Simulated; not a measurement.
Species: H I. Configuration: 1s1.

Calculated with a radial shooting solver on a logarithmic mesh with Libxc functionals: Dirac Kohn-Sham, BLYP, spin-unpolarised, spherical densities, finite nucleus; Gaussian nuclear charge, rms radius 0.8783 fm.

Energy parts (hartree):
total: -0.46262
kinetic: 0.45154
electron-nucleus: -0.94877
Hartree: 0.29016
exchange-correlation: -0.25555

Orbitals (lengths in bohr, moments of r in powers of bohr; <r^-3> diverges for s and p1/2; r(90%) holds 90 % of the orbital's charge):
| orbital | occ. | eigenvalue (hartree) | r(90%) | <r^-3> | small-component weight |
|---|---|---|---|---|---|
| 1s1/2 | 1 | -0.24003 | 2.97 | - | 1.20e-05 |

The highest occupied level is 1s1/2 at -6.531 eV. The electron density at the nucleus is 0.3035 e/bohr^3. The density falls to 0.001 e/bohr^3 at r = 3.00 bohr. For comparison, the ionisation energy in NIST's Atomic Spectra Database is 13.598 eV (theoretical). In exact Kohn-Sham theory the highest level is minus the ionisation energy, but local and semilocal functionals leave it too shallow, through self-interaction and a potential that decays too fast; potentials with the right tail come closer.

Beside tabulated values, note that spin-unpolarised runs miss the spin-polarisation part of the exchange energy of open shells.

Timing: the run behind this took 0.03 s of wall time on one thread of Arm Neoverse V2. The host was shared, so the time is rough.
